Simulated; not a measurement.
Results of a calculation; reference values are marked as such.
Dynamic dipole polarisability and lines of the francium ion Fr+, [Rn]. Code: a radial shooting solver on a logarithmic mesh with Libxc functionals. Model: scalar-relativistic Kohn-Sham, LB94 model potential, spin-unpolarised, spherical densities, finite nucleus; Fermi nuclear charge, rms radius of each element as measured or else 0.836 A^(1/3) + 0.57 fm. Time-dependent linear response with the Hartree and adiabatic LDA kernel, continuum included through the Sternheimer equations, no spin-orbit coupling, so fine structure and intercombination lines are absent. Lines are the poles of the dipole polarisability below minus the highest occupied eigenvalue, found on a grid refined at the orbital gaps; the lowest seven at most are given, and weak or close lines can be missed. The first line takes the name of the lowest orbital gap if no other gap lies below it; otherwise a line is named after a gap within 0.6 % of it, if that gap stands alone.

photon energy (eV),alpha (bohr^3)
0,19.90
0.373,19.91
1.865,20.15
3.357,20.75
4.849,21.80
6.342,23.46
7.834,26.11
9.326,30.71
10.818,41.41
12.310,-62.93
13.802,49.25
15.294,247.6
16.786,-73.07
18.279,-16.05
19.771,-16.81
21.263,-41.11

Lines (eV, oscillator strength): 12.152 (102.0 nm, 6p-7s), f = 0.523; 15.643 (79.26 nm, unassigned), f = 3.49; 18.023 (68.79 nm, 6p-8s), f = 0.171; 19.165 (64.69 nm, unassigned), f = 0.726; 19.956 (62.13 nm, 6p-9s), f = 0.0679; 20.477 (60.55 nm, unassigned), f = 0.303; 20.890 (59.35 nm, unassigned), f = 0.0345. Higher lines, where found, are left out when the end of the mesh affects them. Those listed give 79 % of the static polarisability (sum of f/w^2). Orbital energy gaps for comparison: 6p-7s 12.034 eV; 6p-6d 13.853 eV; 6p-8s 17.986 eV; 6p-7d 18.754 eV; 6p-9s 19.941 eV. At laser wavelengths: 1550 nm 19.94, 1064 nm 19.99, 780 nm 20.08, 532 nm 20.30, 355 nm 20.83, 266 nm 21.64, 193 nm 23.57 bohr^3.

The calculation behind this took 19 s of wall time on one thread (processor not recorded).
